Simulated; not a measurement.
Reaction (ligand exchange at the Si–S bond): `N[Si](O)(O)S` + `CN[Si](N)(F)F` → `CN([Si](N)(O)O)[Si](N)(F)F` + H₂S

Gas-phase electronic energies from the program, PBE0-D4/def2-TZVP geometries. CCSD(T)/CBS is the MP2 limit (def2-TZVPP, def2-QZVPP) plus CCSD(T) − MP2 in def2-TZVPP, frozen cores. This one scheme is used for every species. DFT in def2-TZVPP. B3LYP here is the variant with VWN-RPA as its local correlation; programs differ in this. One conformer a species, not always the lowest.

`N[Si](O)(O)S`:

Cartesian coordinates in Å:
```
N 0.953 1.121 -0.096
Si -0.082 -0.224 -0.142
O 0.489 -1.151 1.083
O -0.069 -0.938 -1.614
S -2.179 0.121 0.066
H 0.787 1.927 -0.675
H 1.424 1.356 0.761
H -0.082 -1.868 1.363
H 0.797 -1.058 -2.009
H -2.037 0.714 1.263
```

`CN[Si](N)(F)F`:

Z-matrix (Å, degrees):
```
C
N 1 1.449
H 1 1.096 2 112.7
H 1 1.090 2 109.5 3 -119.9
H 1 1.094 2 111.0 3 121.6
Si 2 1.682 1 126.7 3 100.0
H 2 1.007 1 114.2 3 -63.7
F 6 1.593 2 105.7 1 30.4
N 6 1.685 2 110.1 1 157.1
F 6 1.593 2 116.6 1 -83.7
H 9 1.005 6 121.8 2 -54.2
H 9 1.006 6 121.1 2 151.5
```

`CN([Si](N)(O)O)[Si](N)(F)F`:

Cartesian coordinates in Å:
```
C 0.474 -1.637 0.234
N 0.165 -0.223 -0.012
Si -0.837 0.614 1.125
N -2.185 -0.370 1.429
O -0.187 0.864 2.603
O -1.063 2.113 0.497
Si 0.887 0.580 -1.322
N 1.692 -0.495 -2.350
F 1.813 1.768 -0.806
F -0.197 1.331 -2.225
H 1.445 -1.764 0.724
H -0.283 -2.070 0.889
H 0.480 -2.203 -0.699
H -2.709 -0.802 0.688
H -2.727 -0.254 2.268
H 0.339 1.661 2.690
H -1.379 2.200 -0.404
H 2.441 -1.078 -2.016
H 1.833 -0.237 -3.314
```

H₂S:

Cartesian coordinates in Å:
```
S -0.175 0.256 0.536
H 0.877 -0.487 0.161
H -0.702 0.230 -0.697
```

(1) Is it downhill or uphill in electronic energy at CCSD(T)/CBS, and by how much? (Estimate.)

(2) What do these levels give: PBE-D4, B3LYP-D4, ωB97X-V, CCSD/def2-TZVPP, MP2/def2-QZVPP, SCS-MP2/def2-QZVPP? (Estimate.)

Largest T1 diagnostic among the species: 0.011.

## Answers

(1) Computed: Nearly level: ΔE = -1.1 kJ/mol.

(2) The calculation gave: PBE-D4 7.3, B3LYP-D4 -2.4, ωB97X-V -1.4, CCSD/def2-TZVPP -5.4, MP2/def2-QZVPP 0.0, SCS-MP2/def2-QZVPP 0.8 kJ/mol.

The D4 term adds −14.5 kJ/mol with B3LYP and −8.9 kJ/mol with PBE0; it sums over pairs of atoms, weighted by their polarisabilities, and B3LYP, whose exchange is more repulsive, gets the larger term. In def2-TZVPP, CCSD(T) changes the Hartree–Fock value by −14.8 kJ/mol (the triples alone add −1.7 kJ/mol) and MP2 changes it by −11.0 kJ/mol. From PBE to PBE0 (25 % exact exchange), in def2-TZVPP and without D4, ΔE moves by −3.2 kJ/mol.

Wall-clock times of runs on species here (3 to 19 atoms): PBE-D4/def2-TZVPP single point (4 runs), 0.2 to 7.5 s each on 2 to 4 threads, plus one NVIDIA H100 GPU for one of the runs; wB97X-V/def2-TZVPP single point (4 runs), 0.45 to 10 s each on 2 to 4 threads, plus one NVIDIA H100 GPU for one of the runs; MP2/def2-QZVPP single point (3 runs), 9.5 to 39 s each on 4 threads, plus one NVIDIA H100 GPU for one of the runs; CCSD(T)/def2-TZVPP single point (4 runs), 0.3 s to 7.1 min each on 2 to 4 threads, plus one NVIDIA H100 GPU for one of the runs. The processor was Arm Neoverse V1 (where recorded). Some hosts and some GPUs were shared, and the program was a development build.
